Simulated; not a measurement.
Reactions of C2H6F2O2Sn (`C[O][Sn]([F])([F])[O]C`).

Isolated molecules relaxed with PBE0-D4/def2-TZVP; ΔE leaves out vibrations. CCSD(T)/CBS adds triple-zeta CCSD(T) − MP2 to the extrapolated MP2 energy (def2 sets, frozen cores). This one scheme is used for every species. Functionals use def2-TZVPP. Elements past krypton have def2 core potentials. For Br, Ga, Ge, Sn outer-core shells are correlated without core-valence functions, which leaves a few kJ/mol of doubt a bond. Scalar relativity is left out up to krypton. Each species was taken in one conformer, which may not be the lowest. Close contacts that the SMILES don't draw, and that count in the energies: S···B 2.15 Å in `CBCS`.

```
                                                                                           reaction  MP2/CBS(def2) (eV)  ωB97X-V (eV)  r2SCAN-D4 (eV)
`C[O][Sn]([F])([F])[O]C` + `[OH][SnH]([OH])[Br]` → `C[O][SnH]([OH])[Br]` + `C[O][Sn]([OH])([F])[F]`               -0.04         -0.02           -0.02
              `C[O][Sn]([F])([F])[O]C` + `CCCCC(C)(C)C` → `C[O][Sn]([F])([O]C)[C](C)(C)C` + `CCCCF`                0.94          0.87            0.86
                   `C[O][Sn]([F])([F])[O]C` + `C=C1C=C1O` → `C[O][Sn]([OH])([F])[F]` + `C=C1C=C1OC`               -0.21         -0.19           -0.19
                             `C[O][Sn]([F])([F])[O]C` + `CBCS` → `CBCSC` + `C[O][Sn]([OH])([F])[F]`               -0.47         -0.45           -0.39
          `C[O][Sn]([F])([F])[O]C` + `C[NH][AlH][F]` → `C[N](C)[AlH][F]` + `C[O][Sn]([OH])([F])[F]`               -0.39         -0.33           -0.34
        `C[O][Sn]([F])([F])[O]C` + `[SiH3]C#[C][GeH3]` → `C[O][Sn]([F])([F])[GeH3]` + `COC#C[SiH3]`                0.42          0.23            0.16
    `C[O][Sn]([F])([F])[O]C` + `[CH3][Ga]([F])[F]` → `C[O][Sn]([F])([F])[F]` + `C[O][Ga]([CH3])[F]`                0.14          0.13            0.12
                                `C[O][Sn]([F])([F])[O]C` + `FBS` → `C[O][Sn]([F])([F])[F]` + `COBS`               -0.23         -0.26           -0.25
                             `C[O][Sn]([F])([F])[O]C` + `OCCO` → `C[O][Sn]([OH])([F])[F]` + `COCCO`               -0.26         -0.25           -0.25
                 `C[O][Sn]([F])([F])[O]C` + `S[SiH]1CC1` → `CS[SiH]1CC1` + `C[O][Sn]([OH])([F])[F]`               -0.58         -0.46           -0.50
```

Problem. Give the CCSD(T)/CBS values in the same order. (Estimate.)

Solution. The calculation gave: -0.03, 0.90, -0.19, -0.44, -0.34, 0.41, 0.13, -0.22, -0.24, -0.51 eV.

Largest T1 diagnostic: 0.015, for `C[O][Sn]([F])([F])[F]`.

Wall-clock times of runs on species here (5 to 26 atoms): PBE0-D4/def2-TZVPP single point (25 runs), 0.65 to 7 s each on 2 to 6 threads, plus one NVIDIA H100 GPU for 4 of the runs; wB97X-V/def2-TZVPP single point (25 runs), 1.8 to 15 s each on 2 to 6 threads, plus one NVIDIA H100 GPU for 4 of the runs; PBE0-D4/def2-TZVP relaxation (25 runs), 3.8 to 69 s each on 2 to 6 threads, plus one NVIDIA H100 GPU for 9 of the runs; PBE0-D4/def2-TZVP vibrational analysis (19 runs), 15 s to 3.9 min each on 2 to 4 threads, plus one NVIDIA H100 GPU for 5 of the runs. They ran on various AMD EPYC, Arm Neoverse and Intel Xeon processors (where recorded). Some hosts and some GPUs were shared, so the times are rough. The program was a development build.
